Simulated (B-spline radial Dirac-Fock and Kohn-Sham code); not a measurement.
Z = 116 (livermorium), transition energy 994 keV. These are calculated numbers from a radial B-spline solver; the model is a Dirac-Hartree-Slater potential of the neutral atom with a Latter tail (no hole, which puts coefficients of high multipoles low close above an edge), finite nucleus with surface currents. Subshells that would emit electrons below 1 keV are left out.

Q: A pure transition shows α(K) = 0.718, L1/L2 = 2.40 and L1/L3 = 7.16. What is its multipolarity?
A. E2
B. M1
C. E3
D. E1
E. M4
F. M2
G. E4
H. M3

A: E. For comparison, α(K), L1/L2, L1/L3 are E1 0.00733, 3.28, 19.5; E2 0.0297, 0.990, 17.4; E3 0.0629, 0.667, 18.1; E4 0.107, 0.532, 14.9; M1 0.246, 3.75, 768; M2 0.417, 3.60, 88.4; M3 0.545, 2.89, 17.8.
